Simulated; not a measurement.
Species: Cm III. Configuration: [Rn] 5f5 7s1 7p2 (not the ground configuration). All-electron calculation, scalar-relativistic Kohn-Sham, PBE, spin-unpolarised, spherical densities, finite nucleus; Fermi nuclear charge, rms radius 5.8153 fm. Program: a radial shooting solver on a logarithmic mesh with Libxc functionals.

X-ray form factor f0, the Fourier transform of the density (f0(0) = 94):

| sin(theta)/lambda (1/angstrom) | f0 (electrons) |
|---|---|
| 0.05 | 92.539 |
| 0.1 | 88.973 |
| 0.15 | 84.694 |
| 0.2 | 80.384 |
| 0.25 | 76.131 |
| 0.3 | 71.955 |
| 0.4 | 64.236 |
| 0.5 | 57.775 |
| 0.6 | 52.431 |
| 0.8 | 43.908 |
| 1 | 37.355 |
| 1.25 | 31.060 |
| 1.5 | 26.065 |
| 2 | 18.861 |

Time and hardware: the run behind this took 0.24 s on one thread (processor not recorded).
